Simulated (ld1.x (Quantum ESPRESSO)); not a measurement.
## u(r) = r·R(r): atom against pseudo-atom (thorium)

Columns: radius, all-electron u(r) and pseudo u(r) of the 6p shell (level -26.38 eV) of thorium in the configuration [Xe] 4f14 5d10 5f0 6s2 6p6 6d2 7s1.5 7p0; LDA (PZ), scalar-relativistic, PAW scheme, ld1.x (Quantum ESPRESSO) 7.5.

```csv
r (bohr),all-electron,pseudo
0.235,0.2585,0.0176
0.470,-0.2247,0.0680
0.705,-0.4234,0.1438
0.940,0.0348,0.2345
1.175,0.5101,0.3274
1.410,0.7835,0.4101
1.645,0.8693,0.4723
1.880,0.8352,0.5068
2.115,0.7410,0.5112
2.350,0.6256,0.4872
2.585,0.5111,0.4404
2.820,0.4082,0.3790
3.055,0.3208,0.3120
3.290,0.2490,0.2476
3.525,0.1915,0.1914
3.760,0.1461,0.1461
3.995,0.1109,0.1109
4.230,0.0838,0.0838
4.465,0.0630,0.0630
4.700,0.0472,0.0472
4.935,0.0352,0.0352
5.170,0.0262,0.0262
5.405,0.0195,0.0195
5.640,0.0145,0.0145
5.875,0.0107,0.0107
6.110,0.0079,0.0079
```

How many radial nodes do the two functions have?

The all-electron 6p function has n − l − 1 = 4 (the table is too coarse to show those close to the nucleus); the pseudo-wave has 0, since the states of the same l below it are removed with the core.

At about which radius was the pseudo-wave matched?

3.80 bohr. The columns agree to 0.0005 from 3.52 bohr on; several derivatives are matched, so the curves merge somewhat inside the radius.

Is the pseudo-wave norm-conserving?

No, it belongs to a PAW set: the norm inside the radius is not constrained, and the difference is carried by the augmentation charge.

Timing: the run behind this took 2.8 s (wall time) on one thread (processor not recorded).
